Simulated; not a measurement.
Q: Charge is removed step by step from the 6s1/2 level of Eu, starting from [Xe] 4f7 6s2. Calculated with a radial shooting solver on a logarithmic mesh with Libxc functionals: Dirac Kohn-Sham, PBE, spin-unpolarised, spherical densities, point nucleus; open shells are shared between the two j in proportion to 2j + 1. At the starting occupation the eigenvalue is -3.624 eV. Estimate the energy to remove one whole electron from this level, the eigenvalue at the end, and how far E(n) bends from a straight line.

A: Delta-SCF 6.021 eV; final eigenvalue -8.525 eV; the deviation from the straight line is -0.613 eV at 0.5 electron removed, the largest on the grid computed. Slater's transition state (half an electron removed) gives 5.995 eV. Integrating minus the eigenvalue over the occupation (Janak's theorem) gives 6.021 eV. The mean slope of the eigenvalue, de/dn, is 4.90 eV per electron. Ionisation energy of Eu in the NIST Atomic Spectra Database: 5.670 eV (measured).

Beside tabulated values, note that spin-unpolarised runs miss the spin-polarisation part of the exchange energy of open shells.

Cost: 9 timed runs behind this took 0.19 to 0.21 s of wall time each (median 0.2 s), on one thread (processor not recorded).
